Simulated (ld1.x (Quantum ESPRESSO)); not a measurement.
## Debugging a pseudopotential input (americium (Am), ld1.x (Quantum ESPRESSO) 7.5)

Command:

```bash
ld1.x < Am.in > Am.out
```

Input:

```
&input
   title='Am', zed=95., rel=1, dft='PBE', iswitch=3,
   config='[Rn] 5f6 6d1 6f-2 7s0 7p0',
   nld=4, rlderiv=3.60, eminld=-7.0, emaxld=5.0, deld=0.02
 /
 &inputp
   pseudotype=5, tm=.true., lloc=0,
   nlcc=.false.,
   file_pseudopw='Am.UPF', file_wfcaegen='ae.wfc', file_wfcncgen='nc.wfc', file_beta='beta', file_chi='chi'
 /
4
6P  2  1   6.00   0.00  2.30  2.30  0.0
6D  3  2   1.00   0.00  3.10  3.10  0.0
6F  4  3  -2.00  -0.10  3.30  3.30  0.0
6S  1  0   2.00   0.00  1.30  1.30  0.0
 &test
   configts(1)='6s2 6p6 6d1 7s0 7p0'
 /
```

Output:

```
Program LD1 v.7.5

 %%%%%%%%%%%%%%%%%%%%%%%%%%%%%%%%%%%%%%%%%%%%%%%%%%%%%%%%%%%%%%%%%%%%%%%%%%%%%%
     Error in routine ld1_readin (1):
     specify correct pseudotype
 %%%%%%%%%%%%%%%%%%%%%%%%%%%%%%%%%%%%%%%%%%%%%%%%%%%%%%%%%%%%%%%%%%%%%%%%%%%%%%

     stopping ...
```

**Question.** This input was made by a single change from one that runs to its end. What was changed?

**Answer.** The change: pseudotype changed from 2 to 5. The program refuses the input: "ld1_readin: specify correct pseudotype".
